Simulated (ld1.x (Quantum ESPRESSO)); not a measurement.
**Cutoff test, rhodium, TM**

| Item | Value |
| --- | --- |
| Element | rhodium |
| Generator | ld1.x (Quantum ESPRESSO) 7.5 |
| Type | norm-conserving Troullier–Martins (Kleinman–Bylander form) |
| Functional | LDA (PZ) |
| Relativity | scalar-relativistic |
| Frozen core | [Ar] 3d10 |
| Valence charge | 17 |
| Reference configuration | 4s2 4p6 4d8 5s0 5p0 (charge +1) |
| Partial waves | 4s (bound): rc 0.90 bohr; 4p (bound): rc 1.15 bohr; 4d (bound): rc 1.25 bohr |
| Local potential | the d channel |
| Core correction | Bessel-smoothed model core inside 0.65 bohr |

The pseudo-atom Hamiltonian at the reference potential is diagonalised in spherical Bessel functions j_l(qr) that vanish at 20 bohr, with q² up to the cutoff. All-electron valence levels (Ry): 4s -6.6375, 5s -0.8171, 4p -4.2861, 5p -0.4658, 4d -1.0179.

Q: How do the lowest levels (Ry) of each channel move with the cutoff, and are there ghosts?

A:

| cutoff (Ry) | s #1 | s #2 | s #3 | p #1 | p #2 | p #3 | d #1 | d #2 | f #1 | f #2 | Σ f·Δε (mRy) |
| --- | --- | --- | --- | --- | --- | --- | --- | --- | --- | --- | --- |
| 8 | -5.6676 | -0.7165 | -0.1910 | -2.9427 | -0.3562 | -0.1153 | -0.3510 | -0.1011 | -0.0479 | 0.0522 | 15335.5 |
| 18 | -5.8765 | -0.7358 | -0.1944 | -4.1250 | -0.4508 | -0.1340 | -0.6882 | -0.1287 | -0.0479 | 0.0520 | 5126.4 |
| 30 | -6.3140 | -0.7784 | -0.2015 | -4.2108 | -0.4618 | -0.1361 | -0.9069 | -0.1391 | -0.0479 | 0.0520 | 1987.0 |
| 50 | -6.5876 | -0.8108 | -0.2069 | -4.2532 | -0.4640 | -0.1364 | -1.0105 | -0.1434 | -0.0479 | 0.0520 | 356.9 |
| 80 | -6.5996 | -0.8124 | -0.2072 | -4.2837 | -0.4661 | -0.1368 | -1.0178 | -0.1437 | -0.0479 | 0.0520 | 91.8 |
| 120 | -6.6323 | -0.8169 | -0.2079 | -4.2850 | -0.4662 | -0.1368 | -1.0179 | -0.1437 | -0.0479 | 0.0520 | 18.0 |
| 180 | -6.6356 | -0.8174 | -0.2080 | -4.2861 | -0.4663 | -0.1368 | -1.0179 | -0.1437 | -0.0479 | 0.0520 | 4.3 |
| 300 | -6.6374 | -0.8176 | -0.2081 | -4.2862 | -0.4663 | -0.1368 | -1.0179 | -0.1437 | -0.0479 | 0.0520 | 0.3 |
| 400 | -6.6376 | -0.8177 | -0.2081 | -4.2862 | -0.4663 | -0.1368 | -1.0179 | -0.1437 | -0.0479 | 0.0520 | 0.0 |

Result: no extra level below or beside the all-electron valence levels (s, p, d, f tested); 10 mRy is reached at 140 Ry and 1 mRy at 230 Ry.

The run behind this took 2.1 s on one thread (processor not recorded).
